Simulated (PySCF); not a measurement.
# Shieldings and the share of exact exchange

Molecule: `[Cl][GeH]1[S]CC[S]1`, C$_{2}$H$_{5}$ClGeS$_{2}$.

Geometry:
```json
{"atom": "Cl1", "x (Å)": "2.988", "y (Å)": "-1.628", "z (Å)": "0.247"}
{"atom": "Ge2", "x (Å)": "1.475", "y (Å)": "-0.563", "z (Å)": "-0.882"}
{"atom": "S3", "x (Å)": "0.984", "y (Å)": "1.425", "z (Å)": "-0.051"}
{"atom": "C4", "x (Å)": "-0.478", "y (Å)": "0.812", "z (Å)": "0.867"}
{"atom": "C5", "x (Å)": "-1.354", "y (Å)": "-0.080", "z (Å)": "0.012"}
{"atom": "S6", "x (Å)": "-0.475", "y (Å)": "-1.572", "z (Å)": "-0.592"}
{"atom": "H7", "x (Å)": "2.014", "y (Å)": "-0.486", "z (Å)": "-2.314"}
{"atom": "H8", "x (Å)": "-1.033", "y (Å)": "1.714", "z (Å)": "1.169"}
{"atom": "H9", "x (Å)": "-0.147", "y (Å)": "0.288", "z (Å)": "1.777"}
{"atom": "H10", "x (Å)": "-1.755", "y (Å)": "0.477", "z (Å)": "-0.848"}
{"atom": "H11", "x (Å)": "-2.199", "y (Å)": "-0.462", "z (Å)": "0.605"}
```

GIAO shieldings (ppm, equivalent atoms averaged) in PySCF on the PBE0-D3(BJ)/def2-SVP geometry, basis pcSseg-1, gas phase, non-relativistic:

```tsv
functional	exact exchange (%)	σ(Cl1)	σ(Ge2)	σ(S3/S6)	σ(C4/C5)
BLYP	0	764.5	1061.5	465.7	129.2
BP86	0	773.6	1077.1	487.5	134.6
PBE	0	779.5	1090.6	494.2	135.2
B3LYP	20	810.6	1122.0	507.6	135.7
mPW1PW91	25	831.8	1157.7	539.1	141.6
BHandHLYP	50	868.3	1219.6	564.3	144.1
HF	100	945.9	1384.9	654.2	156.8
```

Question: Fit each shielding as a line in the percentage of exact exchange.

Answer: σ(Cl1) = 776.1 + 1.75 x (rms 7.0 ppm); σ(Ge2) = 1073.6 + 3.07 x (rms 10.3 ppm); σ(S3/S6) = 482.7 + 1.71 x (rms 10.2 ppm); σ(C4/C5) = 133.0 + 0.24 x (rms 2.2 ppm). The functionals also differ in their semilocal parts, which the line can't hold; Hartree–Fock has no correlation at all.

Question: What does the line predict for PBE0 (25 %), and what does the run give?

Answer: σ(Cl1): 819.9 predicted, 834.1 computed; σ(Ge2): 1150.3 predicted, 1166.1 computed; σ(S3/S6): 525.5 predicted, 543.9 computed; σ(C4/C5): 139.0 predicted, 142.6 computed ppm.

Timing: 8 timed runs behind this (inputs of 11 atoms) took 15 to 29 s of wall time each (median 22 s), on one thread of Arm Neoverse V1 or Arm Neoverse V2. Of these: HF/pcSseg-1 NMR shielding, 15 s; BHandHLYP/pcSseg-1 NMR shielding, 18 s; mPW1PW91/pcSseg-1 NMR shielding, 20 s; B3LYP/pcSseg-1 NMR shielding, 24 s; PBE/pcSseg-1 NMR shielding, 29 s; BP86/pcSseg-1 NMR shielding, 29 s. This isn't a like-for-like benchmark. The hosts were shared with other jobs, which can slow a run.
